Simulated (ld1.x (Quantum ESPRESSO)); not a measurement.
Before and after: TM potential for radium

```
Element                 : Ra
Generator               : ld1.x (Quantum ESPRESSO) 7.5
Type                    : norm-conserving Troullier–Martins (Kleinman–Bylander form)
Functional              : LDA (PZ)
Relativity              : scalar-relativistic
Frozen core             : [Xe] 4f14 5d10 6s2
Valence charge          : 8
Reference configuration : 6p6 6d0 7s2 7p0
Partial waves           : 6p (bound): rc 2.50 bohr; 6d (bound, empty): rc 4.20 bohr; 7s (bound): rc 4.20 bohr
Local potential         : the s channel
Core correction         : none
```

All-electron outer shells of the reference configuration (LDA (PZ), scalar-relativistic, ld1.x):

| shell | level (eV) | outermost node (bohr) | outermost maximum (bohr) |
| --- | --- | --- | --- |
| 5d | -69.25 | 0.46 | 0.88 |
| 6s | -35.18 | 0.86 | 1.51 |
| 6p | -16.70 | 0.98 | 1.84 |
| 7s | -3.42 | 1.99 | 4.00 |
| 6d | -1.44 | 1.22 | 3.03 |
| 7p | -1.06 | 2.56 | 5.74 |

Change: wave 6p (bound): rc 2.50 bohr becomes 6p (bound): rc 3.68 bohr.

Cutoffs: the cutoffs (Ry, on a coarse ladder) from which the occupation-weighted sum of valence levels, in a spherical-Bessel basis at the reference potential, stays within 10 and 1 mRy of its value at 400 Ry; they do not see the model core or the augmentation charge, which bear on the density cutoff. Errors are all-electron minus pseudo energies relative to the spin-unpolarised reference configuration.

Task: Predict the effect on cutoff, ghosts and configuration errors.

Result: The potential gets softer (18 Ry and 35 Ry → 8 Ry and 12 Ry); of the 9 tests that both files solve, the error grows in 1 and shrinks in 0 by more than 15 % and 0.3 meV (median size 7.3 → 7.2 meV); neither file shows a bound ghost. A larger radius leaves more room for a smooth pseudo-wave, so fewer plane waves are needed.

| quantity | base | changed |
| --- | --- | --- |
| cutoff, loose | 18 Ry | 8 Ry |
| cutoff, tight | 35 Ry | 12 Ry |
| loose cutoff by channel (10 mRy a level) | p 15 Ry, s 6 Ry | p 6 Ry, s 6 Ry |
| bound ghosts | none | none |
| error for 6p6 6d0 7s1 7p0, meV [ΔE 5.65 eV] | +2.7 | +2.7 |
| error for 6p6 6d0 7s0 7p0, meV [ΔE 16.00 eV] | +7.3 | +7.2 |
| error for 6p6 6d0 7s1.5 7p0, meV [ΔE 2.26 eV] | +0.3 | +0.3 |
| error for 6p5 6d0 7s2 7p0, meV [ΔE 20.96 eV] | -78 | -125 |
| error for 6p6 6d1 7s0 7p0, meV [ΔE 7.32 eV] | -18 | -18 |
| error for 6p6 6d0 7s1 7p1, meV [ΔE 2.44 eV] | -210 | -205 |
| error for 6p6 6d1 7s1 7p0, meV [ΔE 2.01 eV] | -8.8 | -8.4 |
| error for 6p6 6d0 7s1 7p0 (spin-polarised), meV [ΔE 5.51 eV] | +4.9 | +5.0 |
| error for 6p6 6d0 7s1.5 7p0 (spin-polarised), meV [ΔE 2.23 eV] | +0.9 | +0.9 |
| s: phases at 4.56 bohr within 0.05 rad from the reference energy up to (Ry; the scan ends near 5) | 0.9 | 0.9 |
| p: phases at 4.56 bohr within 0.05 rad from the reference energy up to (Ry; the scan ends near 5) | -0.3 | -0.3 |
| d: phases at 4.56 bohr within 0.05 rad from the reference energy up to (Ry; the scan ends near 5) | 0.8 | 0.8 |

Of two timed runs behind this, the shorter took 2.4 s of wall time and the longer 3.4 s, on one thread (processor not recorded).
